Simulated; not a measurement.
C2H6BNOS can be A, `CB(O)C(=N)S`, or B, `CSC(=N)BO`.

Isolated molecules relaxed with PBE0-D4/def2-TZVP; ΔE leaves out vibrations. CCSD(T)/CBS is the MP2 limit (def2-TZVPP, def2-QZVPP) plus CCSD(T) − MP2 in def2-TZVPP, frozen cores. DFT in def2-TZVPP. B3LYP here is the variant with VWN-RPA as its local correlation; programs differ in this. One conformer a species, not always the lowest.

Problem. Which is lower in electronic energy at CCSD(T)/CBS, and by how much? (Best estimate.)

Solution. Computed: A, by 9.2 kcal/mol.

Problem. Give E(B) − E(A) in kcal/mol with CCSD/def2-TZVPP, LDA (SPW92), B3LYP-D4, ωB97M-V, PBE-D4, CCSD(T)/def2-SVP, r2SCAN-D4. (An estimate is asked.)

Solution. The program gave: CCSD/def2-TZVPP 10.1, LDA (SPW92) 8.1, B3LYP-D4 8.7, ωB97M-V 9.6, PBE-D4 7.5, CCSD(T)/def2-SVP 9.8, r2SCAN-D4 8.7. None reverses the order clearly.

Problem. Does the order hold for the free energy at 298.15 K (harmonic terms from PBE0-D4)? (Estimate.)

Solution. Computed: Yes: G(B) − G(A) = +11.0 kcal/mol, for one conformer each. Modes under 60 cm⁻¹, often nearly free rotors, make the harmonic entropy too high.

Largest T1 diagnostic: 0.015.

Leaving LDA and LC-ωPBE aside and taking each functional with its dispersion term where it has one, the values, not all of them listed here, spread over 3.0 kcal/mol, from revPBE-D4 to B97M-V. From r2SCAN to r2SCAN0 (25 % exact exchange), in def2-TZVPP and without D4, E(B) − E(A) moves by +0.7 kcal/mol.

Wall times of runs on species here (12 atoms): PBE-D4/def2-TZVPP single point (2 runs), 2.5 to 2.9 s each; CCSD(T)/def2-SVP single point (2 runs), 6 to 8 s each; B97M-V/def2-TZVPP single point (2 runs), 8 to 16 s each; PBE0-D4/def2-TZVP vibrational analysis (2 runs), 3 to 3.8 min each. They ran on 4 threads of AMD EPYC 7R43 or Intel Xeon Platinum 8375C. The hosts were shared, and the program was a development build.
